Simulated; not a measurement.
Correlation energies of C2H5F3OSn, SMILES `FC(F)(F)C[O][SnH3]` by basis set

```xyz
12

F    -0.948    2.827    0.215
C    -1.092    1.543    0.582
F    -2.335    1.171    0.267
F    -0.979    1.488    1.910
C    -0.048    0.695   -0.115
O    -0.206   -0.627    0.268
Sn    1.010   -2.030   -0.408
H    -0.190    0.856   -1.194
H     0.928    1.118    0.163
H     0.851   -2.031   -2.107
H     0.428   -3.432    0.344
H     2.582   -1.578    0.076
```

Charge 0, multiplicity 1. Correlated methods include outer-core shells of Sn, which these sets cover unevenly. Sn: def2 effective core potential. The structure was optimised at the PBE0-D4/def2-TZVP level. It is one conformer, not always the lowest. Frozen core, restricted reference.

```csv
basis,HF (Eh),MP2 corr.,CCSD corr.,(T),CCSD(T) total
def2-SVP,?,?,-1.16156,-0.02616,?
def2-TZVPP,-665.37182,?,–,–,–
def2-QZVPP,?,-1.96179,–,–,–
```

Q: Fill in the withheld values. (Estimate.)

A: Computed: def2-SVP HF (Eh): -664.80320; def2-SVP MP2 corr.: -1.11587; def2-SVP CCSD(T) total: -665.99092; def2-TZVPP MP2 corr.: -1.63601; def2-QZVPP HF (Eh): -665.39408.

Wall-clock times of runs on this molecule (12 atoms): PBE0-D4/def2-SVP single point, 2 s; MP2/def2-TZVPP single point, 8 s; PBE0-D4/def2-TZVP relaxation, 57 s; PBE0-D4/def2-TZVP vibrational analysis, 6.6 min. They ran on 4 threads of Arm Neoverse V1. The hosts were shared with other jobs. The program was a development build.
